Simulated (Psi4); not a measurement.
H2Al2Cl4, singlet, at a GFN2-xTB geometry (such geometries of metal compounds can be far from the true shape); PBE/STO-3G (Psi4 1.11).

The Psi4 input:
```
memory 2 GB

molecule mol {
0 1
  Al    1.332692    0.010958    0.000379
  Al   -1.332692   -0.010958   -0.000379
  H    -0.009763    1.187332    0.000452
  Cl    2.130676    0.016817    1.843460
  Cl    2.131712    0.018231   -1.842249
  H     0.009763   -1.187332   -0.000452
  Cl   -2.131712   -0.018231    1.842249
  Cl   -2.130676   -0.016817   -1.843460
}

set basis sto-3g
set reference rks

energy('pbe')
print_variables()
```

Output, abridged:

```
   => Loading Basis Set <=

    Name: STO-3G
    Role: ORBITAL
    Keyword: BASIS

         ---------------------------------------------------------
                                   SCF
               by Justin Turney, Rob Parrish, Andy Simmonett
                          and Daniel G. A. Smith
                              RKS Reference
         ---------------------------------------------------------

  ==> Geometry <==

    Molecular point group: ci
    Full point group: Ci

    Geometry (in Angstrom), charge = 0, multiplicity = 1:

       Center              X                  Y                   Z               Mass
    ------------   -----------------  -----------------  -----------------  -----------------
         AL           1.332692000000     0.010958000000     0.000379000000    26.981538530000
         AL          -1.332692000000    -0.010958000000    -0.000379000000    26.981538530000
         H           -0.009763000000     1.187332000000     0.000452000000     1.007825032230
         CL           2.130676000000     0.016817000000     1.843460000000    34.968852682000
         CL           2.131712000000     0.018231000000    -1.842249000000    34.968852682000
         H            0.009763000000    -1.187332000000    -0.000452000000     1.007825032230
         CL          -2.131712000000    -0.018231000000     1.842249000000    34.968852682000
         CL          -2.130676000000    -0.016817000000    -1.843460000000    34.968852682000

  Running in ci symmetry.

  Rotational constants: A =      0.03528  B =      0.02297  C =      0.01398 [cm^-1]
  Rotational constants: A =   1057.55584  B =    688.48432  C =    418.97165 [MHz]
  Nuclear repulsion =  633.888829714139206

  Charge       = 0
  Multiplicity = 1
  Electrons    = 96
  Nalpha       = 48
  Nbeta        = 48

  ==> Algorithm <==

  SCF Algorithm Type is DF.
  DIIS enabled.
  MOM disabled.
  Fractional occupation disabled.
  Guess Type is SAD.
  Energy threshold   = 1.00e-06
  Density threshold  = 1.00e-06
  Integral threshold = 1.00e-12

  ==> Primary Basis <==

  Basis Set: STO-3G
    Blend: STO-3G
    Number of shells: 32
    Number of basis functions: 56
    Number of Cartesian functions: 56
    Spherical Harmonics?: true
    Max angular momentum: 1

  ==> DFT Potential <==

   => LibXC <=

    Version 7.1.2
    S. Lehtola, C. Steigemann, M. J. T. Oliveira, and M. A. L. Marques,  SoftwareX 7, 1–5 (2018) (10.1016/j.softx.2017.11.002)

   => Composite Functional: PBE <=

    PBE GGA Exchange-Correlation Functional

    J.P. Perdew et. al., Phys. Rev. Lett., 77(18), 3865-3868, 1996

    Deriv               =              1
    GGA                 =           TRUE
    Meta                =          FALSE

    Exchange Hybrid     =          FALSE
    MP2 Hybrid          =          FALSE

   => Exchange Functionals <=

    1.0000     XC_GGA_X_PBE

   => Correlation Functionals <=

    1.0000     XC_GGA_C_PBE

   => LibXC Density Thresholds  <==

    XC_GGA_C_PBE:  1.00E-12
    XC_GGA_X_PBE:  1.00E-15

   => Molecular Quadrature <=

    Radial Scheme          =       TREUTLER
    Pruning Scheme         =           NONE
    Nuclear Scheme         =       TREUTLER

    Blocking Scheme        =         OCTREE
    BS radius alpha        =              1
    Pruning alpha          =              1
    Radial Points          =             75
    Spherical Points       =            302
    Total Points           =         161462
    Total Blocks           =           1298
    Max Points             =            256
    Max Functions          =             39
    Weights Tolerance      =       1.00E-15

   => Loading Basis Set <=

    Name: (STO-3G AUX)
    Role: JKFIT
    Keyword: DF_BASIS_SCF

  ==> Integral Setup <==

  SCF_SUBTYPE=INCORE selected. In-core MEM_DF algorithm will be used.
  Using in-core AOs.

  ==> MemDFJK: Density-Fitted J/K Matrices <==

    J tasked:                   Yes
    K tasked:                    No
    wK tasked:                   No
    Algorithm:                 Core
    Schwarz Cutoff:           1E-12
    Mask sparsity (%):      18.0485
    Fitting Condition:        1E-10

   => Auxiliary Basis Set <=

  Basis Set: (STO-3G AUX)
    Blend: DEF2-UNIVERSAL-JKFIT
    Number of shells: 240
    Number of basis functions: 804
    Number of Cartesian functions: 970
    Spherical Harmonics?: true
    Max angular momentum: 4

  Minimum eigenvalue in the overlap matrix is 2.9656999987E-01.
  Reciprocal condition number of the overlap matrix is 1.5282327055E-01.
    Using symmetric orthogonalization.

  ==> Pre-Iterations <==

  SCF Guess: Superposition of Atomic Densities via on-the-fly atomic UHF (no occupation information).

   -------------------------
    Irrep   Nso     Nmo
   -------------------------
     Ag        28      28
     Au        28      28
   -------------------------
    Total      56      56
   -------------------------

  ==> Iterations <==

                           Total Energy        Delta E     RMS |[F,P]|

   @DF-RKS iter SAD: -2298.56731737233304   -2.29857e+03   0.00000e+00
   @DF-RKS iter   1: -2299.92696396957490   -1.35965e+00   1.33432e-02 DIIS/ADIIS
   @DF-RKS iter   2: -2299.72102087897429    2.05943e-01   1.91950e-02 DIIS/ADIIS
   @DF-RKS iter   3: -2300.17204045762401   -4.51020e-01   1.06944e-03 DIIS/ADIIS
   @DF-RKS iter   4: -2300.17353930087347   -1.49884e-03   3.15822e-04 DIIS/ADIIS
   @DF-RKS iter   5: -2300.17371644782406   -1.77147e-04   2.88030e-05 DIIS
   @DF-RKS iter   6: -2300.17371775121410   -1.30339e-06   1.20036e-06 DIIS
   @DF-RKS iter   7: -2300.17371775341508   -2.20098e-09   2.97258e-08 DIIS
  Energy and wave function converged.

  ==> Post-Iterations <==

   Electrons on quadrature grid:
      Ntotal   =   96.0000445893 ; deviation = 4.459e-05

    Orbital Energies [Eh]
    ---------------------

    Doubly Occupied:

       1Ag   -99.564134     1Au   -99.564132     2Ag   -99.564129
       2Au   -99.564129     3Au   -54.940212     3Ag   -54.940168
       4Ag    -8.936252     4Au    -8.936172     5Au    -8.936087
       5Ag    -8.936085     6Ag    -6.786356     6Au    -6.786263
       7Ag    -6.786196     7Au    -6.786187     8Au    -6.772929
       8Ag    -6.772926     9Au    -6.772715     9Ag    -6.772712
      10Au    -6.772607    10Ag    -6.772550    11Ag    -6.772494
      11Au    -6.772477    12Au    -3.908221    12Ag    -3.907711
      13Ag    -2.455836    13Au    -2.454153    14Au    -2.453878
      14Ag    -2.452585    15Au    -2.451163    15Ag    -2.450834
      16Ag    -0.710245    16Au    -0.705956    17Au    -0.692456
      17Ag    -0.690692    18Ag    -0.449291    18Au    -0.345644
      19Au    -0.308851    19Ag    -0.308573    20Au    -0.299954
      20Ag    -0.293703    21Ag    -0.247184    21Au    -0.237432
      22Au    -0.226515    22Ag    -0.225981    23Au    -0.225654
      23Ag    -0.223981    24Ag    -0.222636    24Au    -0.210878

    Virtual:

      25Au     0.006953    25Ag     0.065474    26Ag     0.110918
      26Au     0.227882    27Ag     0.234798    27Au     0.254198
      28Au     0.256877    28Ag     0.367138

    Final Occupation by Irrep:
             Ag    Au
    DOCC [    24,   24 ]
    NA   [    24,   24 ]
    NB   [    24,   24 ]

  @DF-RKS Final Energy: -2300.17371775341508

   => Energetics <=

    Nuclear Repulsion Energy =            633.8888297141392059
    One-Electron Energy =               -4453.2899113175280945
    Two-Electron Energy =                1669.1715848436792839
    DFT Exchange-Correlation Energy =    -149.9442209937055850
    Empirical Dispersion Energy =           0.0000000000000000
    VV10 Nonlocal Energy =                  0.0000000000000000
    Total Energy =                      -2300.1737177534150760

Computation Completed

Properties will be evaluated at   0.000000,   0.000000,   0.000000 [a0]

Properties computed using the SCF density matrix

 Multipole Moments:

 ------------------------------------------------------------------------------------
     Multipole            Electronic (a.u.)      Nuclear  (a.u.)        Total (a.u.)
 ------------------------------------------------------------------------------------

 L = 1.  Multiply by 2.5417464519 to convert [e a0] to [Debye]
 Dipole X            :          0.0000000           -0.0000000           -0.0000000
 Dipole Y            :          0.0000000           -0.0000000           -0.0000000
 Dipole Z            :          0.0000000            0.0000000            0.0000000
 Magnitude           :                                                    0.0000000

 ------------------------------------------------------------------------------------

  Variable Map:
  ----------------------------------------------------------------------------
  "CURRENT ENERGY"              =>   -2300.173717753415
  "CURRENT REFERENCE ENERGY"    =>   -2300.173717753415
  "DD SOLVATION ENERGY"         =>       0.000000000000
  "DFT FUNCTIONAL TOTAL ENERGY" =>   -2300.173717753415
  "DFT TOTAL ENERGY"            =>   -2300.173717753415
  "DFT VV10 ENERGY"             =>       0.000000000000
  "DFT XC ENERGY"               =>    -149.944220993706
  "GRID ELECTRONS ALPHA"        =>      48.000022294647
  "GRID ELECTRONS BETA"         =>      48.000022294647
  "GRID ELECTRONS TOTAL"        =>      96.000044589294
  "NUCLEAR REPULSION ENERGY"    =>     633.888829714139
  "ONE-ELECTRON ENERGY"         =>   -4453.289911317528
  "PCM POLARIZATION ENERGY"     =>       0.000000000000
  "PE ENERGY"                   =>       0.000000000000
  "SCF ITERATION ENERGY"        =>   -2300.173717753415
  "SCF ITERATIONS"              =>       7.000000000000
  "SCF TOTAL ENERGY"            =>   -2300.173717753415
  "TWO-ELECTRON ENERGY"         =>    1669.171584843679
  "XC GRID RADIAL POINTS"       =>      75.000000000000
  "XC GRID SPHERICAL POINTS"    =>     302.000000000000
  "XC GRID TOTAL POINTS"        =>  161462.000000000000

  Array Variable Map:
  ----------------------------------------------------------------------------
  "CURRENT DIPOLE"              =>      -0.000000000000 ... 0.000000000000 1 by 3
  "SCF DIPOLE"                  =>      -0.000000000000 ... 0.000000000000 1 by 3
  "SCF TOTAL ENERGIES"          =>   -2298.567317372333 ... -2300.173717753415 1 by 8
```
